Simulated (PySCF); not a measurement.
Species: C9H15N.
Structure used (GFN2-xTB), in Å, numbered top down from 1:
```xyz
25
C9H15N angstrom
C      3.4848   -0.2567   -1.3482
C      2.6763   -0.9708   -0.5879
C      1.6862   -0.4159    0.3860
C      0.2927   -1.0914    0.2745
C     -0.7061    0.0054    0.6921
C     -1.7086    0.3020   -0.3989
C     -2.9594   -0.5161   -0.5121
C     -3.0348    0.9087   -0.0535
C      0.2045    1.2310    0.9728
N      1.4471    1.0143    0.2557
H      3.4972    0.8190   -1.3049
H      4.1781   -0.7202   -2.0298
H      2.6933   -2.0527   -0.6299
H      2.0712   -0.5778    1.4043
H      0.2258   -1.9760    0.9045
H      0.1109   -1.3940   -0.7583
H     -1.2455   -0.2784    1.5982
H     -1.2533    0.6256   -1.3288
H     -3.3322   -0.7614   -1.4950
H     -3.1235   -1.2935    0.2188
H     -3.4592    1.6433   -0.7209
H     -3.2504    1.0960    0.9877
H     -0.2596    2.1711    0.6765
H      0.4426    1.2811    2.0397
H      1.3111    1.2316   -0.7286
```

Definitions: NICS(0) = −σiso at the ring centroid; NICS(1) = −σiso and NICS(1)zz = −σzz at ±1 Å along the ring normal z. Level: GIAO PBE0/pcSseg-1 (PySCF, non-relativistic, gas phase) on the GFN2-xTB geometry, one conformer.

Ring bond lengths (Å), with Mayer bond orders in brackets: C3–C4 1.553 (0.98), C4–C5 1.541 (1.01), C5–C9 1.552 (1.00), C9–N10 1.451 (1.01), N10–C3 1.456 (1.00); C6–C7 1.499 (0.96), C7–C8 1.499 (0.98), C8–C6 1.499 (0.96).

Question: Give the NICS values of each ring in ppm.

Answer: 
```csv
ring,type,NICS(0),"NICS(1), two faces","NICS(1)zz, two faces",rms pucker (Å),"centre to ring atoms, mean (Å)"
C3–C4–C5–C9–N10,5-membered ring with N; formal bonds all single,-5.5,-4.0 / -3.6,-2.7 / -5.6,0.16,1.27
C6–C7–C8,3-membered carbocycle; formal bonds all single,-43.3,-8.6 / -8.9,-19.9 / -23.5,0.00,0.87
```

Question: What do they say, and how far can they be read as aromaticity?

Answer: 
- C3–C4–C5–C9–N10: mean NICS(1)zz -4.2 ppm, shielded. C3, C4, C5, C9 have four or more neighbours, so the value isn't read as a sign of a π ring current.
- C6–C7–C8: mean NICS(1)zz -21.7 ppm, shielded. C6, C7, C8 have four or more neighbours, and the NICS criterion for π rings isn't applied. The two faces differ by 3.6 ppm, so no symmetry operation interchanges them. NICS(0) lies 35 ppm below the mean NICS(1).

Question: List the ring angles and the Hirshfeld charges of the ring atoms.

Answer: 
- C3–C4–C5–C9–N10: C3 105.9° (+0.015 e), C4 104.6° (-0.080 e), C5 103.3° (-0.027 e), C9 107.2° (-0.031 e), N10 104.1° (-0.171 e); sum 525.1° against 540° for a flat convex ring.
- C6–C7–C8: C6 60.0° (-0.041 e), C7 60.0° (-0.093 e), C8 60.0° (-0.094 e); sum 180.0° against 180° for a flat convex ring.

Question: What are the shieldings of the ring atoms and their hydrogens in the same run (means over atoms taken as equivalent)?

Answer: 
| atoms | environment | σ isotropic (ppm) |
| --- | --- | --- |
| C3 | sp3 carbon bound to nitrogen | 119.8 |
| C4 | ring CH2 carbon | 143.0 |
| C5 | sp3 CH carbon | 137.3 |
| C6 | three-membered-ring carbon | 165.0 |
| C7 | three-membered-ring carbon | 180.1 |
| C8 | three-membered-ring carbon | 179.9 |
| C9 | sp3 carbon bound to nitrogen | 128.1 |
| N10 | secondary amine nitrogen | 198.9 |
| H14 | methine hydrogen | 28.16 |
| H15 | methylene hydrogen | 29.45 |
| H16 | methylene hydrogen | 30.71 |
| H17 | methine hydrogen | 30.71 |
| H18 | methine hydrogen | 31.37 |
| H19 | methylene hydrogen | 31.22 |

The list is cut; further classes of hydrogen are left out.

The PBE0/pcSseg-1 NMR shielding run behind this (25 atoms in its input) needed 3.3 min of wall time on one thread (processor not recorded).
